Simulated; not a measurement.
```yaml
crystal:
  periodic: [false, false, false]
  atoms:
    - {symbol: W, position_ang: [0.318539, 0.310644, -1.105602]}
    - {symbol: O, position_ang: [0.193558, 0.269183, 1.101408]}
    - {symbol: C, position_ang: [-0.601780, -0.565093, 1.694301]}
    - {symbol: C, position_ang: [-0.541391, -0.478714, 3.226601]}
    - {symbol: O, position_ang: [-1.353239, -1.386204, 1.144114]}
    - {symbol: H, position_ang: [-1.332037, -1.103124, 3.682346]}
    - {symbol: H, position_ang: [-0.644465, 0.573749, 3.559355]}
    - {symbol: H, position_ang: [0.450732, -0.830242, 3.578839]}
    - {symbol: C, position_ang: [0.448945, 0.368985, -3.092793]}
    - {symbol: O, position_ang: [0.512950, 0.389856, -4.270463]}
    - {symbol: C, position_ang: [2.365881, 0.401883, -1.012356]}
    - {symbol: O, position_ang: [3.534795, 0.467782, -1.026261]}
    - {symbol: C, position_ang: [-1.747826, 0.206394, -1.271268]}
    - {symbol: O, position_ang: [-2.897719, 0.163780, -1.455288]}
    - {symbol: C, position_ang: [0.266603, 2.361621, -1.090698]}
    - {symbol: O, position_ang: [0.253872, 3.530957, -1.147703]}
    - {symbol: C, position_ang: [0.363859, -1.762480, -1.189042]}
    - {symbol: O, position_ang: [0.408724, -2.918977, -1.325479]}
basis:
  gaussian: {orbitals: def2-TZVPD}
magnetization: {spin_polarized: true, initial_magnetization: 1}
hamiltonian: {xc: pbe0, dispersion: d4}
scf: {omitted_lower_state_checks: [starts]}
output: {orbitals: {seedname: orbitals}}
```

```sh
$ dft run in.yaml --threads 4 --pin off --events-out ev --progress --plain --max-ram 6963MiB
```

Task: Does this run fit into the memory that it is given?

Result: No. It has 609 basis functions, and the program plans for 13 GiB where 7 GiB are given.

Run time: the PBE0-D4/def2-TZVPD single point behind this (18 atoms in its input) lasted 1.9 s of wall time on 4 threads of Intel Xeon 6975P-C. The host was shared, so the time is rough. The program was a development build.
